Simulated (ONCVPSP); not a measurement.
Building the ONCV potential for Th (PBE, scalar-relativistic).

* Element: Th
* Generator: ONCVPSP 4.0.1
* Type: optimised norm-conserving Vanderbilt (ONCV)
* Functional: PBE
* Relativity: scalar-relativistic
* Frozen core: [Xe] 4f14 5d10
* Valence charge: 12
* Reference configuration: 6s2 6p6 6d2 7s2
* Partial waves: 6s+7s: rc 2.55 bohr, ncon 4, nbas 8, qcut 3.8 1/bohr, 2 projectors; 6p: rc 2.35 bohr, ncon 4, nbas 8, qcut 4.8 1/bohr, 2 projectors, debl 2.2 Ha; 6d: rc 4.00 bohr, ncon 3, nbas 8, qcut 3.4 1/bohr, 2 projectors, debl 3.9 Ha; f scattering state at 0.29 Ha: rc 3.50 bohr, ncon 4, nbas 8, qcut 3.1 1/bohr, 1 projector
* Local potential: polynomial inside 2.05 bohr (lpopt 5, dvloc0 0 Ha)
* Core correction: Teter function fitted to the true core (icmod 2), fcfact 0.5

In the f channel the program set the typed energies aside and used -0.140 Ha.

All-electron outer shells of the reference configuration (PBE, scalar-relativistic, ld1.x):

| shell | level (eV) | outermost node (bohr) | outermost maximum (bohr) |
| --- | --- | --- | --- |
| 6s | -45.89 | 0.81 | 1.42 |
| 6p | -23.33 | 0.93 | 1.67 |
| 7s | -4.41 | 1.82 | 3.53 |
| 6d | -3.08 | 1.13 | 2.43 |

Results:

```json
{
  "Cutoffs needed": "9.0 Ha and 12 Ha (the cutoffs (Ha) at which the residual kinetic energy of the hardest occupied pseudo-wave falls to 1 and 0.1 mHa per electron)",
  "Ghost test": "no bound ghost flagged; GHOST(+) flagged for s at 56.5 eV, d at 68.3 eV",
  "Largest excitation error": "-203 meV (all-electron minus pseudo) for 6s2 6p6 6d1 7s0, out of 4 test configurations",
  "rms error of d²Exc/dni dnj": "4.48 mHa without and 1.42 mHa with the model core"
}
```

Generation and tests took about 5.2 s on one core of a shared server CPU.
